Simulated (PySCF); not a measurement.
## Rn⁶⁶⁺: ionisation energy

Rn⁶⁶⁺ [Ar] 3d2 (3F) → Rn⁶⁷⁺ [Ar] 3d1 (2D), as a difference of total energies. Computed with PySCF 2.14 in an even-tempered Gaussian basis (17 s from 20 bohr⁻², ratio 2.5; 13 p from 26 bohr⁻², ratio 2.5; 7 d from 26 bohr⁻², ratio 2.5; 4 f from 92 bohr⁻², ratio 2.7; 3 g from 140 bohr⁻², ratio 2.7), with scalar relativity by spin-free X2C-1e. Correlated levels: outer shells: [Ne] frozen; virtual orbitals above 40 to 60 times the deepest correlated orbital energy dropped. The calculations carry no spin-orbit coupling.

```
                method  ionisation energy (eV)
                   UHF                  7547.0
                   LDA                  7543.7
                   PBE                  7545.7
                  PBE0                  7546.4
                r2SCAN                  7548.8
                 B3LYP                  7547.0
               r2SCAN0                  7548.8
    MP2 (outer shells)                  7546.6
SCS-MP2 (outer shells)                  7546.6
```

Spin-orbit coupling is strong in these open shells (close to jj coupling). The scalar numbers leave it out and a first-order estimate fails, so it can dominate the gap to the real levels.

Breit and QED terms and the two-electron picture change are absent.

For comparison: 7630 ± 40 eV (theoretical estimate listed by NIST; NIST Atomic Spectra Database, ionization energies).
